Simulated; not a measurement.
All-electron atom: Sr4+ in [Ar] 3d9.75 4s2 4p4 5p0.25 (fractional occupations, a model configuration). All-electron calculation, scalar-relativistic Kohn-Sham, LDA (Slater exchange, Perdew-Wang correlation), spin-polarised, spherical densities, point nucleus; open shells are filled with parallel spins first (spin-orbit coupling, left out, can overturn this in heavy ions). Program: a radial shooting solver on a logarithmic mesh with Libxc functionals.

Unscreened Slater integrals over Kohn-Sham orbitals (cm^-1). They are taken over the spin-up orbitals. Empty in this configuration: 4d.

F0(5p,5p): 61785
F2(5p,5p): 33311
F0(5p,4p): 76970
F2(5p,4p): 22929
G0(5p,4p): 5193.9
G2(5p,4p): 6962.0
F0(5p,4s): 78140
G1(5p,4s): 7743.5
F0(5p,3d): 85288
F2(5p,3d): 9674.9
G1(5p,3d): 2893.6
G3(5p,3d): 2878.5
F0(5p,4d): 73628
F2(5p,4d): 27549
G1(5p,4d): 11650
G3(5p,4d): 10485
F0(4p,4p): 139140
F2(4p,4p): 73837
F0(4p,4s): 145830
G1(4p,4s): 99153
F0(4p,3d): 179300
F2(4p,3d): 41766
G1(4p,3d): 13958
G3(4p,3d): 13292
F0(4p,4d): 120610
F2(4p,4d): 60227
G1(4p,4d): 74547
G3(4p,4d): 45932
F0(4s,4s): 153810
F0(4s,3d): 195150
G2(4s,3d): 17016
F0(4s,4d): 124640
G2(4s,4d): 53187
F0(3d,3d): 405930
F2(3d,3d): 197380
F4(3d,3d): 124830
F0(3d,4d): 144590
F2(3d,4d): 26763
F4(3d,4d): 11677
G0(3d,4d): 9360.2
G2(3d,4d): 10221
G4(3d,4d): 7606.3
F0(4d,4d): 108400
F2(4d,4d): 56119
F4(4d,4d): 37272

Derived for the open shells (J is the average intra-shell exchange parameter used in DFT+U). 3d: Racah B = F2/49 - 5 F4/441 = 2613 cm^-1, C = 35 F4/441 = 9907 cm^-1, C/B = 3.79, F4/F2 = 0.632, J = (F2 + F4)/14 = 23010 cm^-1. 4p: J = F2/5 = 14770 cm^-1. 5p: J = F2/5 = 6662 cm^-1.

The run behind this took 0.23 s on one thread (processor not recorded).
